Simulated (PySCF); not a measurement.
Calculated elemental compositions, with the atomic weights C 12.011, S 32.060, O 15.999, F 18.998, H 1.008, Si 28.085, Se 78.971, Co 58.933, N 14.007.

Q: A compound of molar mass 182.21 g/mol holds 17.59 % sulfur, 10.43 % fluorine, 59.33 % carbon, 8.78 % oxygen and 3.87 % hydrogen by mass. What is its formula?

A: Per cent/100 × molar mass / atomic weight: S 1.00, F 1.00, C 9.00, O 1.00, H 7.00. So C9H7FOS. One species with this formula is `C#CC1=C(C)C(C)=C(C(=O)F)S1`.

Q: A compound of molar mass 144.31 g/mol holds 22.22 % sulfur, 8.38 % hydrogen, 49.94 % carbon and 19.46 % silicon by mass. What is its formula?

A: Per cent/100 × molar mass / atomic weight: S 1.00, H 12.00, C 6.00, Si 1.00. So C6H12SSi. One species with this formula is `C#CCSC(C)(C)[SiH3]`.

Q: A compound of molar mass 131.05 g/mol holds 60.26 % selenium, 36.66 % carbon and 3.08 % hydrogen by mass. What is its formula?

A: Per cent/100 × molar mass / atomic weight: Se 1.00, C 4.00, H 4.00. So C4H4Se. One species with this formula is `[se]1cccc1`.

Q: A compound of molar mass 136.15 g/mol holds 23.50 % oxygen, 70.58 % carbon and 5.92 % hydrogen by mass. What is its formula?

A: Per cent/100 × molar mass / atomic weight: O 2.00, C 8.00, H 8.00. So C8H8O2, 2 times the empirical formula C4H4O. One species with this formula is 3-methoxybenzaldehyde, `COc1cccc(C=O)c1`.

Q: A compound of molar mass 90.98 g/mol holds 30.79 % nitrogen, 64.78 % cobalt and 4.43 % hydrogen by mass. What is its formula?

A: Per cent/100 × molar mass / atomic weight: N 2.00, Co 1.00, H 4.00. So CoH4N2. One species with this formula is Co(NH2)2 (`[NH2][Co][NH2]`) [quartet].

Time and hardware: 5 timed runs behind this (inputs of 7 to 20 atoms) needed 57 s to 3.3 min of wall time each (median 80 s), on one thread of Arm Neoverse N1 or Arm Neoverse V1 (where recorded). Some hosts were shared with other jobs.
